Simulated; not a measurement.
Geometry optimisation of C$_{2}$H$_{5}$BBrF.

```yaml
crystal:
  periodic: [false, false, false]
  atoms:
    - {symbol: B, position_ang: [-1.004877, 0.905960, 0.554194]}
    - {symbol: C, position_ang: [0.223514, -0.053155, 0.421963]}
    - {symbol: C, position_ang: [0.530626, -1.004779, -0.687605]}
    - {symbol: F, position_ang: [0.966469, -0.308443, 1.503563]}
    - {symbol: Br, position_ang: [0.694791, 2.023999, -0.267079]}
    - {symbol: H, position_ang: [-1.844750, 0.854259, -0.322198]}
    - {symbol: H, position_ang: [-1.255652, 1.349187, 1.654720]}
    - {symbol: H, position_ang: [0.037433, -0.695029, -1.624704]}
    - {symbol: H, position_ang: [1.619120, -1.130692, -0.844689]}
    - {symbol: H, position_ang: [0.116627, -1.992307, -0.385264]}
basis:
  gaussian: {orbitals: def2-TZVP}
hamiltonian: {xc: pbe0, dispersion: d4}
relax: {f_tol: 0.005, max_steps: 150}
```

```sh
$ dft run in.yaml --threads 4 --pin off --events-out ev --progress --plain --max-ram 10444MiB
```

It prints (some lines left out):

```
Functional definition: PBE0
mean field -75582.55358787 eV, -2777.6076126594 hartree, gradient 2.2e-5 eV, S^2 0.000000; 0 other end points of the search recorded, 0 dependent functions left out
relax step   1: F+E_penalty+E_count = -75582.73327999 eV  Δ(F+E_penalty+E_count) = +0.000e0 eV  max|allowed force component| = 5.179e-1 eV/Å  Δτ_max = 0.0000 Å  (30 SCF iters, accepted)
mean field -75582.58931027 eV, -2777.6089254333 hartree, gradient 1.3e-5 eV, S^2 0.000000; 0 other end points of the search recorded, 0 dependent functions left out
relax step   2: F+E_penalty+E_count = -75582.76978301 eV  Δ(F+E_penalty+E_count) = -3.650e-2 eV  max|allowed force component| = 2.498e-1 eV/Å  Δτ_max = 0.0464 Å  (33 SCF iters, accepted)
mean field -75582.59573562 eV, -2777.6091615606 hartree, gradient 1.4e-5 eV, S^2 0.000000; 0 other end points of the search recorded, 0 dependent functions left out
relax step   3: F+E_penalty+E_count = -75582.77629044 eV  Δ(F+E_penalty+E_count) = -6.507e-3 eV  max|allowed force component| = 9.679e-2 eV/Å  Δτ_max = 0.0254 Å  (32 SCF iters, accepted)
mean field -75582.59714115 eV, -2777.6092132130 hartree, gradient 1.4e-5 eV, S^2 0.000000; 0 other end points of the search recorded, 0 dependent functions left out
relax step   4: F+E_penalty+E_count = -75582.77777628 eV  Δ(F+E_penalty+E_count) = -1.486e-3 eV  max|allowed force component| = 8.394e-2 eV/Å  Δτ_max = 0.0103 Å  (33 SCF iters, accepted)
mean field -75582.59827414 eV, -2777.6092548494 hartree, gradient 1.4e-5 eV, S^2 0.000000; 0 other end points of the search recorded, 0 dependent functions left out
relax step   5: F+E_penalty+E_count = -75582.77903094 eV  Δ(F+E_penalty+E_count) = -1.255e-3 eV  max|allowed force component| = 6.518e-2 eV/Å  Δτ_max = 0.0188 Å  (34 SCF iters, accepted)
mean field -75582.59730130 eV, -2777.6092190984 hartree, gradient 1.4e-5 eV, S^2 0.000000; 0 other end points of the search recorded, 0 dependent functions left out
relax step   6: F+E_penalty+E_count = -75582.77793059 eV  Δ(F+E_penalty+E_count) = +1.100e-3 eV  max|allowed force component| = 1.308e-1 eV/Å  Δτ_max = 0.0286 Å  (33 SCF iters, rejected (line search))
mean field -75582.59870972 eV, -2777.6092708566 hartree, gradient 1.4e-5 eV, S^2 0.000000; 0 other end points of the search recorded, 0 dependent functions left out
relax step   7: F+E_penalty+E_count = -75582.77947980 eV  Δ(F+E_penalty+E_count) = -4.489e-4 eV  max|allowed force component| = 1.833e-2 eV/Å  Δτ_max = 0.0143 Å  (33 SCF iters, accepted)
mean field -75582.59861770 eV, -2777.6092674751 hartree, gradient 1.4e-5 eV, S^2 0.000000; 0 other end points of the search recorded, 0 dependent functions left out
relax step   8: F+E_penalty+E_count = -75582.77939250 eV  Δ(F+E_penalty+E_count) = +8.730e-5 eV  max|allowed force component| = 3.989e-2 eV/Å  Δτ_max = 0.0077 Å  (35 SCF iters, rejected (line search))
mean field -75582.59878050 eV, -2777.6092734579 hartree, gradient 1.4e-5 eV, S^2 0.000000; 0 other end points of the search recorded, 0 dependent functions left out
relax step   9: F+E_penalty+E_count = -75582.77954289 eV  Δ(F+E_penalty+E_count) = -6.309e-5 eV  max|allowed force component| = 5.311e-3 eV/Å  Δτ_max = 0.0037 Å  (35 SCF iters, accepted)
mean field -75582.59878365 eV, -2777.6092735737 hartree, gradient 1.4e-5 eV, S^2 0.000000; 0 other end points of the search recorded, 0 dependent functions left out
relax step  10: F+E_penalty+E_count = -75582.77954692 eV  Δ(F+E_penalty+E_count) = -4.029e-6 eV  max|allowed force component| = 1.028e-3 eV/Å  Δτ_max = 0.0024 Å  (35 SCF iters, accepted)
mean field -75582.59878365 eV, -2777.6092735737 hartree, gradient 1.4e-5 eV, S^2 0.000000; 1 other end points of the search recorded, 0 dependent functions left out
Total energy: -75582.77957662 eV, -2777.6159175926 hartree
Atom 0 at    -1.021641     0.876074     0.555749 Å, force     0.000602     0.000876    -0.000556 eV/Å
Atom 1 at     0.231270    -0.025150     0.409207 Å, force    -0.000297    -0.000948     0.000685 eV/Å
Atom 2 at     0.520882    -0.989052    -0.683355 Å, force    -0.000062     0.000553     0.000170 eV/Å
Atom 3 at     0.968959    -0.288778     1.487584 Å, force     0.000118     0.000848     0.000575 eV/Å
Atom 4 at     0.738448     1.954338    -0.252187 Å, force    -0.000127    -0.000518     0.000297 eV/Å
Atom 5 at    -1.824879     0.844122    -0.325615 Å, force     0.000111    -0.000091     0.000606 eV/Å
Atom 6 at    -1.264978     1.326109     1.631397 Å, force     0.000078    -0.000587    -0.000534 eV/Å
Atom 7 at     0.020089    -0.690907    -1.601661 Å, force    -0.000133    -0.000408    -0.001028 eV/Å
Atom 8 at     1.592536    -1.098924    -0.853473 Å, force    -0.000041     0.000400    -0.000151 eV/Å
Atom 9 at     0.122615    -1.958832    -0.364745 Å, force    -0.000248    -0.000123    -0.000062 eV/Å
Dipole moment:     0.100827    -0.377848    -0.272481 e Å
```

It took 28 s on 4 threads of an Intel Xeon Platinum 8488C on a shared host, with 0.6 GiB of host memory at the peak.
